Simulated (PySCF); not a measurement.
Constitutional and geometric isomers with formula CH6O2Si. Isolated molecules, 0 K electronic values unless said otherwise. One relaxed conformer stands for each flexible species; it need not be the lowest. Strings in code marks are SMILES.

All values below come from PySCF with ωB97X-D3(BJ)/def2-TZVP // B3LYP-D3(BJ)/def2-TZVP. 

```csv
species,S1 oscillator strength,HOMO–LUMO gap (eV)
`OC[SiH2]O`,0.003,11.93
"`OC(O)[SiH3]` (H–O–C–Si torsion 176°, Si–C–O–H torsion 58°)",0.008,[?]
"`OCO[SiH3]` (H–O–C–O torsion -66°, O–C–O–Si torsion -57°)",[?],13.31
"`C[SiH](O)O` (O–Si–O–H torsion 118°, O–Si–O–H torsion -51°)",0.011,13.52
```

Question: What belongs in the gaps?

Answer: 
- `OC(O)[SiH3]` (H–O–C–Si torsion 176°, Si–C–O–H torsion 58°), HOMO–LUMO gap (eV): 12.78
- `OCO[SiH3]` (H–O–C–O torsion -66°, O–C–O–Si torsion -57°), S1 oscillator strength: 0.004
